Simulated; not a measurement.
Program: an electronic-structure code. Geometries: PBE0-D4/def2-TZVP. ΔE: electronic, gas phase. CBS: MP2 limit from def2 TZ/QZ plus the TZ coupled-cluster correction, frozen cores. This one scheme is used for every species. Functionals use def2-TZVPP. B3LYP here is the variant with VWN-RPA as its local correlation; programs differ in this. Each species was taken in one conformer, which may not be the lowest.

Reaction (ligand exchange at the Si–C bond): `N[Si@H](Cl)/C=C\[Si@@H](N)Cl` + `N[SiH](O)O` → `N[Si@H](Cl)O[Si@@H](N)O` + `C=C[SiH](N)Cl`

Task: Is it downhill or uphill in electronic energy at CCSD(T)/CBS, and by how much? (An estimate is asked.)

Result: the program gave: Downhill: ΔE = -1.34 eV.

Task: What do these levels give: PBE-D4, ωB97M-V, r2SCAN, B3LYP, SCS-MP2/def2-QZVPP, HF/CBS(def2)? (An estimate is asked.)

Result: the program gave: PBE-D4 -1.11, ωB97M-V -1.32, r2SCAN -1.32, B3LYP -1.39, SCS-MP2/def2-QZVPP -1.39, HF/CBS(def2) -1.71 eV.

Largest T1 diagnostic among the species: 0.011.

In def2-TZVPP, CCSD(T) changes the Hartree–Fock value by +0.36 eV (the triples alone add +0.06 eV) and MP2 changes it by +0.37 eV. The D4 term adds +0.09 eV with B3LYP and +0.05 eV with PBE0; it sums over pairs of atoms, weighted by their polarisabilities, and B3LYP, whose exchange is more repulsive, gets the larger term.

Wall times of runs on species here: PBE0-D4/def2-TZVP vibrational analysis (3 runs), 1.7 to 3.2 min each. They ran on 2 to 4 threads of AMD EPYC 7R13 (where recorded), plus one NVIDIA H100 GPU for one of the runs. Some shared hosts and GPUs; development build.
